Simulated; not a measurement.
Someone proposes this structure and relaxes it. Isotetrasilane, multiplicity 1.

```xyz
14

Si    -0.0335     2.1113    -0.7516
Si     0.0548     0.1756     0.5326
Si     1.8904    -1.1821     0.1025
Si    -1.9181    -1.0541     0.4504
H      1.2268     2.9296    -0.6310
H     -0.1351     1.7483    -2.1398
H     -1.1094     3.0009    -0.4043
H      0.1726     0.5927     1.9347
H      3.1893    -0.4021     0.2212
H      1.8420    -1.6093    -1.3003
H      2.0092    -2.3183     0.8862
H     -1.9377    -2.2424     1.2983
H     -3.1084    -0.2389     0.7865
H     -2.1429    -1.5112    -0.9854
```
Charge 0, spin multiplicity 1.

Q: Where does a relaxation with B3LYP (VWN5)/def2-TZVP, unrestricted as run take it?

A: After 5 energy evaluations the energy has fallen by 24.88 kJ/mol and the intended bonds are there. The end point (C3v): minimum.

Final geometry:
```xyz
14

Si    -0.0089     2.1081    -0.7611
Si     0.0576     0.1819     0.5912
Si     1.9212    -1.1541     0.0570
Si    -1.9420    -1.0469     0.4044
H      1.2407     2.8949    -0.6112
H     -0.1538     1.7235    -2.1873
H     -1.1580     2.9701    -0.3875
H      0.1973     0.6199     2.0091
H      3.1794    -0.3838     0.2206
H      1.8312    -1.6134    -1.3515
H      1.9794    -2.3473     0.9378
H     -1.9087    -2.2372     1.2905
H     -3.1073    -0.2088     0.7823
H     -2.1280    -1.5071    -0.9943
```

No other multiplicity that converged ends lower. At the end point <S²> = 0.00. Bonds are judged by distance (1.2 times the sum of covalent radii, 1.32 for bridging hydrogen, 1.5 where pieces are held stiffly; atoms across a flat four-ring of two O, N, S or halogen bridges, and doubly bridged s-block atoms, are not joined).

The first relaxation and Hessian took around 19 core-minutes (rough).
